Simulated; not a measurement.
Species: sum formula H₂OF, net charge -1, singlet state. It need not be the lowest isomer of its formula. 
Coordinates optimised at B3LYP-D3(BJ)/def2-TZVP:
```
O
H 1 0.9617
H 1 1.0827 2 101.89
F 3 1.3470 2 139.33 1 -180.00
```
Charge -1, spin multiplicity 1.

Basis-set convergence of Hartree-Fock and CCSD correlation energies (hartree) with the program. Cores are frozen in the correlated levels unless marked. Spin-orbit coupling is left out. Non-relativistic. This anion needs diffuse functions, which these sets lack.

```json
[
 {"basis": "def2-SVP", "functions": "38", "E(HF)": "-175.29736", "E(corr, CCSD)": "-0.41360"},
 {"basis": "def2-TZVPP", "functions": "90", "E(HF)": "-175.54680", "E(corr, CCSD)": "-0.54767"},
 {"basis": "def2-QZVPP", "functions": "174", "E(HF)": "?", "E(corr, CCSD)": "?"}
]
```

### Question
What belongs in the gaps?

### Answer

- def2-QZVPP, E(HF): -175.55953
- def2-QZVPP, E(corr, CCSD): -0.59397
